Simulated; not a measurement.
PBE against PBE0 for [boroxine]+. Each level is taken at its own relaxed geometries (where no basis is named, def2-TZVP; DFT functionals carry a dispersion term only where D3 is named).

The structure compared is the lowest at PBE0 among those that both levels reach and that pass the checks made (modes over 15 cm⁻¹, clear bonding, no singlet with degenerate open orbitals and, where defined, T1 under 0.022 for singlets or 0.03 for open shells and <S²> within 0.1 of the pure value). Its geometry at PBE:

```xyz
9

B     -0.6888     1.2929     0.2720
O     -1.2687     0.0208     0.2255
B     -0.6854    -1.1849    -0.0174
O      0.6740    -1.2649    -0.2661
B      1.3456    -0.0549    -0.2434
O      0.6719     1.1004     0.0097
H     -1.2351     2.3179     0.4879
H     -1.3624    -2.2015    -0.0165
H      2.5489    -0.0258    -0.4517
```
Charge +1, spin multiplicity 2.

| quantity | PBE | r2SCAN | B3LYP (VWN5) | PBE0 |
|---|---|---|---|---|
| mean B–H bond of the doublet (Å) | 1.208 | 1.197 | 1.189 | … |
| mean O–B bond of the doublet (Å) | 1.381 | 1.375 | 1.378 | … |
| highest mode of the doublet (cm⁻¹) | 2769 | 2833 | 2839 | … |
| harmonic zero-point energy of the doublet (kcal/mol) | 30.05 | 30.94 | 31.23 | … |

Estimate the withheld PBE0 values from the levels shown.


- mean B–H bond of the doublet (Å), PBE0: 1.192
- mean O–B bond of the doublet (Å), PBE0: 1.374
- highest mode of the doublet (cm⁻¹), PBE0: 2835
- harmonic zero-point energy of the doublet (kcal/mol), PBE0: 31.37

PBE − PBE0: mean B–H bond of the doublet (Å) +0.016; mean O–B bond of the doublet (Å) +0.008; highest mode of the doublet (cm⁻¹) -66; harmonic zero-point energy of the doublet (kcal/mol) -1.32.

Open shells are unrestricted. Only some starts were tried; other isomers or loose complexes may lie lower. Multiplicity 4 is left out (unresolved imaginary modes at PBE0). Modes are matched by rank, not by symmetry. The multiplicity alone is fixed; the levels may sit in different spatial states. 

PBE0 is itself an approximate functional, so these are differences between two approximations. Differences are taken before rounding.
Like structures have the same bonds, angles within 12° and torsions within 30°; open shells and d-metal species must also agree within 0.045 Å and 12 % in the top mode, and such a diatomic may not be both longer by over 0.015 Å and stiffer by over 3 % at one level, to screen out the grossest mismatches of electronic state.
Bonds are judged by distance (1.2 times the sum of covalent radii, 1.32 for bridging hydrogen, 1.5 where pieces are held stiffly; atoms across a flat four-ring of two O, N, S or halogen bridges, and doubly bridged s-block atoms, are not joined).
